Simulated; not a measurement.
CH6GeN2, SMILES `N=[C](N)[GeH3]` at its PBE0-D4/def2-TZVP geometry, where that method's forces vanish. Charge 0, multiplicity 1.

```xyz
10

N     0.2973    0.0382   -1.7049
C     0.1276   -0.2382   -0.4749
N     0.2782   -1.4567    0.1296
Ge   -0.2985    1.2926    0.6960
H     0.5416   -0.7870   -2.2593
H     0.3717   -2.2780   -0.4484
H    -0.1030   -1.6040    1.0471
H    -1.3928    2.1358    0.0380
H     0.9689    2.1279    0.9138
H    -0.7909    0.7694    2.0630
```

Task: What forces (eV/Å) does r2SCAN-D4/def2-TZVPP give on these atoms? (An estimate is asked.)

Result: the program gave:
```
N1   0.036  0.153 -0.306
C2  -0.069  0.087  0.176
N3   0.032 -0.121  0.117
Ge4 -0.022  0.044  0.064
H5   0.014 -0.059 -0.021
H6  -0.001 -0.038 -0.029
H7  -0.011 -0.020  0.039
H8   0.061 -0.041  0.030
H9  -0.063 -0.035 -0.014
H10  0.022  0.031 -0.056
```

Wall-clock times of runs on this molecule (10 atoms): PBE0-D4/def2-TZVPP single point, 2.6 s; PBE0-D4/def2-TZVP relaxation, 34 s. They ran on 4 threads of Arm Neoverse V1. The hosts were shared, so the times are rough. The program was a development build.
